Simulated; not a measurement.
Reactions of `N[SiH2][SiH2]S`.

Isolated molecules relaxed with PBE0-D4/def2-TZVP; ΔE leaves out vibrations. CCSD(T)/CBS adds triple-zeta CCSD(T) − MP2 to the extrapolated MP2 energy (def2 sets, frozen cores). This one scheme is used for every species, atoms too. For atomizations the MP2-based limit and the directly extrapolated one differ by several kJ/mol either way, and by 10 to 25 for some Ge, Se and Sn compounds, so smaller differences from it don't rank the levels. Functionals use def2-TZVPP. No spin–orbit coupling; open shells (•) take unrestricted orbitals. Spin–orbit coupling would lower the free atoms: a little for S, Si. Bonds to Ge are less sure, by a few kJ/mol each and by 10 to 20 or more in all where they break to atoms, as the def2 sets lack core-valence functions. Scalar relativity is left out up to krypton. One conformer a species, not always the lowest.

```csv
reaction,MP2/CBS(def2) (eV),ωB97M-V (eV),PBE0-D4 (eV),CCSD(T)/CBS(def2) (eV)
`N[SiH2][SiH2]S` + CH₃NH₂ → `CN[SiH2][SiH2]N` + H₂S,0.21,0.16,0.23,0.18
`N[SiH2][SiH2]S` + CH₃SH → `CS[SiH2][SiH2]N` + H₂S,-0.06,-0.04,-0.05,-0.05
`N[SiH2][SiH2]S` + GeH₄ → `S[SiH2][SiH2][GeH3]` + NH₃,0.14,0.19,0.05,0.11
`N[SiH2][SiH2]S` → 7 H• + N• + S• + 2 Si•,35.18,35.30,34.85,35.22
`N[SiH2][SiH2]S` + HCl → `N[SiH2][SiH2]Cl` + H₂S,-0.38,-0.41,-0.35,-0.38
`N[SiH2][SiH2]S` + CH₃SH → `CS[SiH2][SiH2]S` + NH₃,-0.32,-0.22,-0.33,-0.26
`N[SiH2][SiH2]S` → `N[SiH2]S[SiH3]`,-0.90,-0.83,-0.73,-0.80
`N[SiH2][SiH2]S` + `CCl` → `S[SiH2][SiH2]CCl` + NH₃,0.52,0.53,0.49,0.51
`N[SiH2][SiH2]S` + `CC` → `CC[SiH2]S` + `N[SiH3]`,-0.03,-0.02,0.13,0.02
`N[SiH2][SiH2]S` + `C=N` → `C=N[SiH2]S` + `N[SiH3]`,-0.54,-0.49,-0.32,-0.44
```

Largest T1 diagnostic: 0.013, for `C=N[SiH2]S`.

Wall times of runs on species here (2 to 15 atoms): PBE0-D4/def2-TZVPP single point (20 runs), 0.2 to 12 s each on 2 to 4 threads, plus one NVIDIA H100 GPU for 2 of the runs; PBE0-D4/def2-TZVP relaxation (20 runs), 0.6 s to 2.5 min each on 2 to 4 threads, plus one NVIDIA H100 GPU for 2 of the runs. They ran on various AMD EPYC, Arm Neoverse and Intel Xeon processors (where recorded). Some hosts and some GPUs were shared with other jobs. The program was a development build.
